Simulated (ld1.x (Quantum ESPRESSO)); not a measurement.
Fr: TM pseudisation with LDA (PZ), scalar-relativistic reference atom.

ld1.x (Quantum ESPRESSO) 7.5 was run on this input:

```
&input
   title='Fr', zed=87., rel=1, dft='PZ', iswitch=3,
   config='[Rn] 6d0 7s0.75 7p0',
   nld=3, rlderiv=4.55, eminld=-4.0, emaxld=5.0, deld=0.02
 /
 &inputp
   pseudotype=2, tm=.true., lloc=-1, rcloc=2.35,
   nlcc=.false.,
   file_pseudopw='Fr.UPF', file_wfcaegen='ae.wfc', file_wfcncgen='nc.wfc', file_beta='beta', file_chi='chi'
 /
3
6S  1  0   2.00   0.00  2.55  2.55  0.0
6P  2  1   6.00   0.00  3.35  3.35  0.0
6D  3  2   0.00   0.00  4.20  4.20  0.0
 &test
   configts(1)='6s2 6p6 6d0 7s0.75 7p0'
 /
```

Command:

```bash
ld1.x < Fr.in > Fr.out
```

Resulting log (shortened: banner, matrices, multipoles, cross overlaps and the repeated all-electron block are left out):

```
Program LD1 v.7.5
     --------------------------- All-electron run ----------------------------

     Fr
     scalar relativistic calculation

     atomic number is 87.00
     dft =PZ   lsd =0 sic =0 latt =0  beta=0.20 tr2=1.0E-14
     Exchange-correlation= PZ
                           (   1   1   0   0   0   0   0)
     mesh =1287 r(mesh) = 100.39294 a.u. xmin = -7.00 dx = 0.01250
     1 Ry =  13.60569312 eV, c = 137.03599908

     n l     nl                  e(Ry)          e(Ha)          e(eV)
     1 0     1S 1( 2.00)     -7448.6737     -3724.3368   -101344.3683
     2 0     2S 1( 2.00)     -1362.8071      -681.4036    -18541.9356
     2 1     2P 1( 6.00)     -1151.9412      -575.9706    -15672.9589
     3 0     3S 1( 2.00)      -336.2057      -168.1028     -4574.3110
     3 1     3P 1( 6.00)      -276.8126      -138.4063     -3766.2279
     4 0     4S 1( 2.00)       -81.3468       -40.6734     -1106.7795
     4 1     4P 1( 6.00)       -61.9119       -30.9560      -842.3547
     3 2     3D 1(10.00)      -220.8736      -110.4368     -3005.1381
     5 0     5S 1( 2.00)       -16.4013        -8.2007      -223.1517
     5 1     5P 1( 6.00)       -10.6418        -5.3209      -144.7891
     4 2     4D 1(10.00)       -40.8935       -20.4467      -556.3843
     6 0     6S 1( 2.00)        -2.1989        -1.0994       -29.9174
     5 2     5D 1(10.00)        -4.3307        -2.1654       -58.9224
     4 3     4F 1(14.00)       -18.0605        -9.0303      -245.7261
     6 1     6P 1( 6.00)        -0.9959        -0.4980       -13.5500
     6 2     6D 1( 0.00)        -0.0870        -0.0435        -1.1842
     7 0     7S 1( 0.75)        -0.2389        -0.1194        -3.2499
     7 1     7P 1( 0.00)        -0.0985        -0.0493        -1.3403

     final scf error:  3.1E-15 reached in  26 iterations

     Etot =  -48492.155397 Ry,  -24246.077699 Ha, -659769.385209 eV

     Ekin =   55862.116425 Ry,   27931.058213 Ha,  760042.813284 eV
     Encl = -121864.916434 Ry,  -60932.458217 Ha,-1658056.655455 eV
     Eh   =   18341.509531 Ry,    9170.754765 Ha,  249548.950088 eV
     Exc  =    -830.864920 Ry,    -415.432460 Ha,  -11304.493126 eV

     normalization and overlap integrals

     s(1S/1S) =  1.000000  <r> =   0.0148  <r2> =    0.0003  r(max) =   0.0090
     s(2S/2S) =  1.000000  <r> =   0.0622  <r2> =    0.0046  r(max) =   0.0528
     s(2P/2P) =  1.000000  <r> =   0.0572  <r2> =    0.0040  r(max) =   0.0443
     s(3S/3S) =  1.000000  <r> =   0.1605  <r2> =    0.0295  r(max) =   0.1491
     s(3P/3P) =  1.000000  <r> =   0.1636  <r2> =    0.0311  r(max) =   0.1491
     s(4S/4S) =  1.000000  <r> =   0.3503  <r2> =    0.1384  r(max) =   0.3317
     s(4P/4P) =  1.000000  <r> =   0.3754  <r2> =    0.1600  r(max) =   0.3531
     s(3D/3D) =  1.000000  <r> =   0.1484  <r2> =    0.0258  r(max) =   0.1220
     s(5S/5S) =  1.000000  <r> =   0.7491  <r2> =    0.6276  r(max) =   0.7023
     s(5P/5P) =  1.000000  <r> =   0.8473  <r2> =    0.8070  r(max) =   0.7859
     s(4D/4D) =  1.000000  <r> =   0.3916  <r2> =    0.1766  r(max) =   0.3576
     s(6S/6S) =  1.000000  <r> =   1.7575  <r2> =    3.4653  r(max) =   1.5826
     s(5D/5D) =  1.000000  <r> =   1.0347  <r2> =    1.2229  r(max) =   0.9131
     s(4F/4F) =  1.000000  <r> =   0.3972  <r2> =    0.1864  r(max) =   0.3156
     s(6P/6P) =  1.000000  <r> =   2.2560  <r2> =    5.7828  r(max) =   1.9330
     s(6D/6D) =  1.000000  <r> =   5.4763  <r2> =   36.7273  r(max) =   3.8443
     s(7S/7S) =  1.000000  <r> =   5.1664  <r2> =   30.2183  r(max) =   4.4110
     s(7P/7P) =  1.000000  <r> =   7.5215  <r2> =   64.1423  r(max) =   6.4179

     ------------------------ End of All-electron run ------------------------

     --------------------- Generating NC pseudopotential ---------------------

      Generating local potential from pseudized AE potential:
      Matching radius rcloc =   2.3500

      Local pseudo, rcloc= 2.361 Estimated cut-off energy=     4.45 Ry

      Wfc   6S  rcut= 2.545  Using Troullier-Martins method

      Wfc   6P  rcut= 3.350  Using Troullier-Martins method

      Wfc   6D  rcut= 4.196  Using Troullier-Martins method

     ------------------- End of pseudopotential generation -------------------

     Computing logarithmic derivative in   4.55107
     Computing logarithmic derivative in   4.55107
     Computing the partial wave expansion
     R is outside the sphere for l=    0 j= 0.00
     R is outside the sphere for l=    1 j= 0.00
     R is outside the sphere for l=    2 j= 0.00

     ---------------------- Testing the pseudopotential ----------------------

     Fr
     scalar relativistic calculation

     atomic number is 87.00   valence charge is  9.00
     dft =PZ   lsd =0 sic =0 latt =0  beta=0.20 tr2=1.0E-14
     mesh =1287 r(mesh) = 100.39294 xmin = -7.00 dx = 0.01250

     n l     nl             e AE (Ry)        e PS (Ry)    De AE-PS (Ry)
     1 0     6S   1( 2.00)       -2.19889       -2.19889        0.00000
     2 1     6P   1( 6.00)       -0.99591       -0.99591        0.00000
     3 2     6D   1( 0.00)       -0.08704       -0.08704       -0.00000
     2 0     7S   1( 0.75)       -0.23886       -0.25081        0.01195  !
     3 1     7P   1( 0.00)       -0.09851       -0.10003        0.00152

     eps = 8.0E-15  iter = 15

     Etot =  -48492.155397 Ry,  -24246.077699 Ha, -659769.385209 eV
     Etotps =   -39.007520 Ry,     -19.503760 Ha,    -530.724348 eV

     Ekin =       8.556655 Ry,       4.278327 Ha,     116.419219 eV
     Encl =     -78.679673 Ry,     -39.339836 Ha,   -1070.491484 eV
     Ehrt =      30.194767 Ry,      15.097383 Ha,     410.820727 eV
     Ecxc =      -5.726714 Ry,      -2.863357 Ha,     -77.915911 eV
     Epseu=       6.647445 Ry,       3.323723 Ha,      90.443101 eV

     ---------------------- End of pseudopotential test ----------------------
```

Generation and configuration tests took about 3.1 s on one core of a shared server CPU.
